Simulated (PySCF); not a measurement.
**Computed properties of Ga(OH)3(OH2) (GaH5O4), SMILES O.[OH][Ga]([OH])[OH] (of its parts, which are bonded in the computed structure), neutral, multiplicity 1**

Ga(OH)3(OH2) (GaH5O4), SMILES O.[OH][Ga]([OH])[OH] (of its parts, which are bonded in the computed structure), neutral, multiplicity 1. Geometry optimised at PBE0-D3(BJ)/def2-SVP. The structure was generated by enumeration; whether it is a known compound was not checked. One conformer was computed; it need not be the lowest. All values are computed for the isolated molecule unless a solvent is named; none is compared with measurement here.

**Structure.** All 24 harmonic modes at PBE0-D3(BJ)/def2-SVP (PySCF) are real, so it is a minimum.

**Vibrations.** The strongest infrared lines (harmonic, unscaled, degenerate partners summed) lie at 633 cm⁻¹ (214 km/mol, H 52 %, O 48 %), 3837 cm⁻¹ (155 km/mol, H 93 %), 725 cm⁻¹ (137 km/mol, O 63 %, Ga 20 %, H 16 %). The softest mode is at 69 cm⁻¹ and the zero-point energy is 41.5 kcal/mol.

**Electronic structure.** HF/def2-TZVP (PySCF) places the frontier levels at -12.79 and 2.65 eV, a gap of 15.44 eV, and gives a dipole moment of 1.69 D and a mean polarisability of 35.8 bohr³. PBE/def2-TZVP (PySCF) at the same geometry gives -6.61 and -1.25 eV, so its gap is 10.08 eV narrower. An orbital gap is neither the optical nor the fundamental gap.

**Excitations.** TDDFT-PBE0/def2-SVPD (PySCF) has S1 at 6.41 eV (193 nm, f = 0.013, weak); the most intense of the 10 singlets computed lies at 6.73 eV (f = 0.09). T1 (TDA) is at 6.09 eV. TDDFT-PBE/def2-SVPD (PySCF) puts S1 at 5.29 eV. No vertical singlet excitation falls in the visible range (under 3.1 eV).

**NMR.** GIAO shifts at PBE0/pcSseg-1 (PySCF) (non-relativistic, atoms alike by connectivity averaged): ¹H from 0.9 to 3.8 ppm against TMS.
